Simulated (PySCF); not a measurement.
**Unknown compound**

The spectra below were simulated for a compound C$_{8}$H$_{9}$N.

¹H NMR (500 MHz, computed): δ 8.88 (d, 2H), 7.28 (d, 2H), 7.06 (m, 1H), 6.52 (d, 1H), 2.14 (d, 3H).

¹³C{¹H} NMR (computed): δ 156.3 (CH, 2C), 148.6 (C), 138.0 (CH), 137.0 (CH), 124.5 (CH, 2C), 23.2 (CH3).

- coordinates at the GFN2-xTB level
- GIAO PBE0/pcSseg-1 shieldings
- run in PySCF
- non-relativistic Hamiltonian, rapidly exchanging positions averaged, one computed conformer, gas phase

Scale: ¹H, ¹³C against TMS (reference shieldings calculated alike).

Which of these isomers gave the spectra?
A. C/C=C/c1ccncc1
B. C[C@@H]1C(C#N)=C1C1CC1
C. C=Nc1cccc(C)c1
D. C=C(C)c1ccncc1

## Answers

A. 

1. Rings plus π bonds: 5 (1 ring in the answer).
2. 6 carbon signals for 8 carbons: some carbons are equivalent by symmetry or fast rotation.
3. Carbon types of the structure: 1 × C, 6 × CH, 1 × CH3, which accounts for all hydrogens.
4. δC 156.3: aromatic CH next to a ring nitrogen; the adjacent pyridine-type nitrogen withdraws density from it.
5. δC 148.6: substituted aromatic carbon.
6. δC 138.0, 137.0: alkene CH; an sp2 carbon of a C=C bond.
7. δC 124.5: aromatic CH.
8. δH 8.88: hydrogen on an aromatic CH next to a ring nitrogen; ring current plus the neighbouring ring nitrogen.

The others: C=C(C)c1ccncc1 has carbons computed at 156.1, 155.3, 152.7, 124.8, 122.8, 24.2, with a different DEPT pattern; C[C@@H]1C(C#N)=C1C1CC1 would give 8 carbon signals, not 6; C=Nc1cccc(C)c1 would give 8 carbon signals, not 6.

Shifts are as computed. Against solution values, carbons near 30 ppm lie about +3 ppm off and those near 130 ppm about +5 ppm. Of 1211 compounds with measured shifts, 218 miss one by over three times the rms of a fit or turn the order of signals round; such compounds aren't used in these exercises. No couplings were computed; multiplicities are counted from neighbouring protons, with m where these are inequivalent, close in shift, in a saturated or five-membered ring or joined by F or P, and br s for small geminal =CH2 splittings.

Timing: 4 timed runs behind this (PBE0/pcSseg-1 NMR shielding; inputs of 18 atoms) took 16 s to 1.9 min of wall time each, on one thread (processor not recorded).
